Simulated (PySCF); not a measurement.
**Mayer bond orders and bond lengths**

Compound: 3-hydroxypyridine, C₅H₅NO.
Numbering: `[OH:1][c:2]1[cH:3][cH:4][cH:5][n:6][cH:7]1` (hydrogens: H8 on O1; H9 on C3; H10 on C4; H11 on C5; H12 on C7)

Bond orders from the PBE0/pcSseg-1 density (PySCF). The structure is a single PBE0-D3(BJ)/def2-SVP conformer in the gas phase; no vibrational or solvent corrections.

Task: Where do the orders between heavy atoms depart from those drawn in the SMILES?

Result: The largest departure is 0.191, at C7–C2 (drawn aromatic, 1.309), counting aromatic bonds as 1.5. The bonds drawn aromatic range from 1.31 to 1.50.

Task: Give the Mayer order of every bond between heavy atoms, beside its length.

Result: 
```
 bond  drawn as  length (Å)  Mayer order
O1–C2    single       1.346        1.076
C2–C3  aromatic       1.397        1.372
C3–C4  aromatic       1.389        1.448
C4–C5  aromatic       1.396        1.382
C5–N6  aromatic       1.329        1.466
N6–C7  aromatic       1.326        1.501
C7–C2  aromatic       1.401        1.309
```

By pair of heavy elements: C–C: lowest C7–C2 (1.309, 1.401 Å), highest C3–C4 (1.448, 1.389 Å). C–N: lowest C5–N6 (1.466, 1.329 Å), highest N6–C7 (1.501, 1.326 Å).

Task: And the bonds to hydrogen?

Result: H–O: 0.94 (1 bond); C–H: 0.96 to 0.97 (4 bonds).

Task: Sum the orders of all bonds at each heavy atom with more than one neighbour and set the sums beside the valence in the SMILES.

Result: O1 2.017 (drawn 2), C2 3.757 (drawn 4), C3 3.781 (drawn 4), C4 3.788 (drawn 4), C5 3.818 (drawn 4), N6 2.967 (drawn 3), C7 3.771 (drawn 4). Orders between atoms that aren't bonded are not in these sums.

For a closed shell the Mayer order of atoms A and B is Σ (PS)μν (PS)νμ over the basis functions μ on A and ν on B, with P the density and S the overlap matrix.

Conformer computed: `[OH:1][c:2]1[cH:3][cH:4][cH:5][n:6][cH:7]1`: H–O1–C2–C3 180°.

Run time: the PBE0/pcSseg-1 NMR shielding run behind this (12 atoms in its input) took 13 s of wall time on one thread (processor not recorded).
